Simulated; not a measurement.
Results of a calculation; reference values are marked as such.
Task: All-electron atom: Rf in [Rn] 5f14 6d2.5 7s1.5 (fractional occupations, a model configuration). Code: a radial shooting solver on a logarithmic mesh with Libxc functionals. Model: Dirac Kohn-Sham, PBE, spin-unpolarised, spherical densities, finite nucleus; open shells fill j = l - 1/2 first; Fermi nuclear charge, rms radius 5.95 fm (estimated from 0.836 A^(1/3) + 0.57 fm).

Spin-orbit splittings of the eigenvalues, e(l+1/2) - e(l-1/2), with zeta = 2 splitting/(2l+1) and mean radii in bohr:

shell  occ.  splitting (eV)  zeta (eV)  <r> j=l-1/2  <r> j=l+1/2
2p        6            7192       4794      0.03662      0.04863
3p        6            1709       1139       0.1130       0.1344
3d       10           317.5      127.0       0.1151       0.1211
4p        6           472.0      314.7       0.2575       0.2977
4d       10           81.68      32.67       0.2903       0.3016
4f       14               ?          ?       0.2826       0.2879
5p        6           126.4      84.29       0.5391       0.6223
5d       10           18.47      7.388       0.6730       0.7006
5f       14           2.978     0.8509       0.9309       0.9620
6p        6           20.28      13.52        1.263        1.547
6d      2.5          0.7943     0.3177        2.783        3.191

Estimate the 4f splitting.

Result: 23.21 eV (zeta = 6.631 eV).

Timing: the calculation behind this took 0.17 s of wall time on one thread (processor not recorded).
